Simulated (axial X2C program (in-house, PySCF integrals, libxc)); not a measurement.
## How long does RgH⁺ take?

A bond scan computed with an in-house relativistic program for diatomic molecules. Basis: Rg dyall-cv3z [14s16p12d8f4g], H dyall-v3z [6s2p1d] (cores contracted in-house).

Input file and command:
```json
{
 "zs": [
  111,
  1
 ],
 "q": 1,
 "bas": [
  "dyall-cv3z",
  "dyall-v3z"
 ],
 "levels": [
  "PBE0",
  "HF",
  "BLYP"
 ],
 "cc": true,
 "r0": 1.53,
 "thr": -2.0,
 "nmax": 90,
 "npts": 10,
 "nst": 2,
 "ntry": 6
}
```
```bash
python so2c_b.py task.json out
```

Keys: zs atomic numbers; q charge; bas basis sets; levels methods; cc coupled cluster on or off; r0 starting distance in Å; thr threshold in hartree for freezing inner shells (an s shell follows its p shell); nmax most natural virtual spinors; npts points on the curve; nst determinants followed; ntry starts of the search. HF also brings MP2.

Hardware: 1 thread of Arm Neoverse N1, on a shared host.

Wall time of one point of each curve, integrals apart:

| Hamiltonian | level | points | seconds a point |
| --- | --- | --- | --- |
| spin-free | PBE0 | 10 | 1.1 |
| spin-free | HF | 10 | 1.2 |
| spin-free | CCSD(T) (11 electrons, 90 virtuals) | 7 | 8 |
| spin-free | BLYP | 10 | 0.55 |
| 2c | PBE0 | 10 | 1.7 |
| 2c | HF | 10 | 2.2 |
| 2c | CCSD(T) (11 electrons, 90 virtuals) | 7 | 9.7 |
| 2c | BLYP | 10 | 0.59 |

The rest:

Search with its distance optimisation 48 s, atoms 100 s, whole task 360 s. Coupled cluster runs on the points near the minimum only. The program drops outer points, and coupled cluster, when its time limit (not in the input) nears; MP2, further determinants and curves that did not converge are not in the table.
